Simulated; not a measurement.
Exchange energies: the exact (Fock) value of the Kohn-Sham orbitals and density-functional approximations, as 100 (|E| - |E exact|)/|E exact|, negative where the magnitude is too small. Species: Ne3+ [He] 2s2 2p3; Si2+ [Ne] 3s2; Ti4+ [Ar]; Cn [Rn] 5f14 6d10 7s2. All-electron calculation, non-relativistic Kohn-Sham, PBE, spin-polarised, spherical densities, point nucleus. Program: a radial shooting solver on a logarithmic mesh with Libxc functionals. Every spin shell is full or empty, so the densities are truly spherical. Functionals are evaluated on that one density, not self-consistently.

functional           Ne3+      Si2+      Ti4+        Cn
exact (hartree)  -10.4797  -19.7436  -39.6727  -595.266
LDA                -10.15     -8.33     -7.29     -3.28
PBEsol              -4.39     -3.57     -3.26     -1.59
PW86                +0.41     +0.69     +0.32     -0.52
OPTX                -0.08     +0.03     +0.22     +2.25
G96                 -0.11     +0.13     +0.14     +0.45
EV93                +2.48     +1.62     +0.75     -0.62
APBE                +0.42     +0.74     +0.49     +0.15
TPSS                +0.23     +0.33     +0.12     -0.52
r2SCAN              -0.13     +0.04     0.00     -0.27
MS2                 +0.21     +0.23     -0.04     -0.71
Tao-Mo              +0.07     +0.02     -0.30     -0.84
TASK                -2.60     -3.04     -2.86     -1.62

Time and hardware: 4 timed runs behind this needed 0.07 to 0.27 s of wall time each, on one thread (processor not recorded).
